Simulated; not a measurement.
The terbium ion Tb56+, configuration [He] 2s2 2p4.5 3d0.5 (fractional occupations, a model configuration). All-electron calculation, Dirac Kohn-Sham, exchange-only LDA, spin-unpolarised, spherical densities, finite nucleus; open shells are shared between the two j in proportion to 2j + 1; Fermi nuclear charge, rms radius 5.06 fm. Program: a radial shooting solver on a logarithmic mesh with Libxc functionals.

Radial electron density D(r) = 4 pi r^2 rho(r):

```
   r/bohr * D(r) (the largest magnitude, 84.7, reaches the edge; | marks zero)
0.0009499 |  *
 0.001063 |  *
 0.001179 |   *
 0.001308 |   *
 0.001452 |    *
 0.001611 |     *
 0.001802 |      *
 0.001999 |       *
 0.002218 |         *
 0.002461 |          *
 0.002731 |            *
 0.003055 |              *
 0.003389 |                 *
 0.003761 |                   *
 0.004173 |                      *
 0.004668 |                         *
 0.005179 |                             *
 0.005747 |                                *
 0.006377 |                                    *
 0.007075 |                                       *
 0.007914 |                                           *
 0.008781 |                                              *
 0.009744 |                                                 *
  0.01081 |                                                   *
    0.012 |                                                     *
  0.01342 |                                                      *
  0.01489 |                                                      *
  0.01652 |                                                     *
  0.01833 |                                                   *
  0.02034 |                                                 *
  0.02275 |                                              *
  0.02525 |                                           *
  0.02801 |                                         *
  0.03108 |                                       *
  0.03449 |                                       *
  0.03858 |                                       *
   0.0428 |                                         *
   0.0475 |                                            *
   0.0527 |                                               *
  0.05848 |                                                 *
  0.06541 |                                                  *
  0.07258 |                                                 *
  0.08053 |                                              *
  0.08936 |                                         *
  0.09915 |                                   *
   0.1109 |                           *
   0.1231 |                    *
   0.1365 |             *
   0.1515 |         *
   0.1695 |     *
    0.188 |   *
   0.2086 | *
   0.2315 |*
   0.2569 |*
   0.2873 *
   0.3188 *
   0.3538 *
   0.3925 *
   0.4356 *
   0.4872 *
   0.5406 *
   0.5998 *
```

D(r) has 2 maxima, at r = 0.0142, 0.0659 bohr, and minima at 0.0345 bohr, inside which lie 2.21 electrons.

Cost: the calculation behind this took 0.04 s of wall time on one thread (processor not recorded).
